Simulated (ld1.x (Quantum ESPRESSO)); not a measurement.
# gallium (Ga): PAW pseudisation with PBE, fully relativistic reference atom.

The input file (ld1.x (Quantum ESPRESSO) 7.5):

```
&input
   title='Ga', zed=31., rel=2, dft='PBE', iswitch=3,
   config='[Ar] 3d10 4s2 4p0.75', rel_dist='average',
   nld=5, rlderiv=2.20, eminld=-9.0, emaxld=5.0, deld=0.04
 /
 &inputp
   pseudotype=3, lpaw=.true., tm=.true., lloc=-2, rcloc=1.05,
   nlcc=.true., new_core_ps=.true., rcore=0.35,
   which_augfun='PSQ', rmatch_augfun_nc=.true.,
   file_pseudopw='Ga.UPF', file_wfcaegen='ae.wfc', file_wfcncgen='nc.wfc', file_beta='beta', file_chi='chi', file_wfcusgen='us.wfc'
 /
6
4S  1  0   2.00   0.00  1.90  2.00  0.0
4S  1  0   0.00   4.00  1.90  2.00  0.0
3P  2  1   6.00   0.00  0.95  1.05  0.0
4P  3  1   0.75   0.00  0.95  1.05  0.0
3D  3  2  10.00   0.00  0.45  0.65  0.0
3D  3  2   0.00   1.70  0.45  0.65  0.0
 &test
   configts(1)='3p6 3d10 4s2 4p0.75'
 /
```

Command:

```bash
ld1.x < Ga.in > Ga.out
```

Output (shortened: banner, matrices, multipoles, cross overlaps and the repeated all-electron block are left out):

```
[... start of the log left out ...]
     Wfc 3P LC norm =  0.99951763 SC norm =  0.00048236 missing  0.00000001
     Speed at rcutus      0.663 a.u.,  v/c =  0.004836,  (v/c)^2 = -0.00002338

     Wfc 4P LC norm =  0.99997308 SC norm =  0.00002662 missing  0.00000030
     Speed at rcutus      0.360 a.u.,  v/c =  0.002625,  (v/c)^2 =  0.00000689

     Wfc 4P LC norm =  0.99997400 SC norm =  0.00002032 missing  0.00000569
     Speed at rcutus      0.324 a.u.,  v/c =  0.002366,  (v/c)^2 =  0.00000560

     Wfc 3D LC norm =  0.99965334 SC norm =  0.00034663 missing  0.00000003
     Speed at rcutus      4.421 a.u.,  v/c =  0.032261,  (v/c)^2 =  0.00104075

     Wfc 3D LC norm =  0.99965712 SC norm =  0.00034240 missing  0.00000048
     Speed at rcutus      4.417 a.u.,  v/c =  0.032230,  (v/c)^2 =  0.00103874
      Wfc-us  4S rcutus= 1.996  Estimated cut-off energy=    11.35 Ry
      Wfc-us  4S rcutus= 1.996  Estimated cut-off energy=    23.50 Ry
      Wfc-us  3P rcutus= 1.042  Estimated cut-off energy=    76.92 Ry
      Wfc-us  3P rcutus= 1.042  Estimated cut-off energy=    76.72 Ry
      Wfc-us  4P rcutus= 1.042  Estimated cut-off energy=   141.17 Ry
      Wfc-us  4P rcutus= 1.042  Estimated cut-off energy=   139.76 Ry
      Wfc-us  3D rcutus= 0.648  Estimated cut-off energy=   267.61 Ry
      Wfc-us  3D rcutus= 0.648  Estimated cut-off energy=   267.50 Ry
      Wfc-us  3D rcutus= 0.648  Estimated cut-off energy=   277.71 Ry
      Wfc-us  3D rcutus= 0.648  Estimated cut-off energy=   277.40 Ry

     Required augmentation: PSQ   radius:    2.000000

     Q pseudized with Bessel functions
     Expected ecutrho=    1991.2776 due to l1=  2   l2=  2

 %%%%%%%%%%%%%%%%%%%%%%%%%%%%%%%%%%%%%%%%%%%%%%%%%%%%%%%%%%%%%%%%%%%%%%%%%%%%%%
     Error in routine new_paw_hamiltonian (1):
     negative rho
 %%%%%%%%%%%%%%%%%%%%%%%%%%%%%%%%%%%%%%%%%%%%%%%%%%%%%%%%%%%%%%%%%%%%%%%%%%%%%%

     stopping ...
```

The run stopped because the spherical valence density built from the smooth waves and the augmentation charge turned negative at some radius.

The run took about 0.25 s on one core of a shared server CPU.
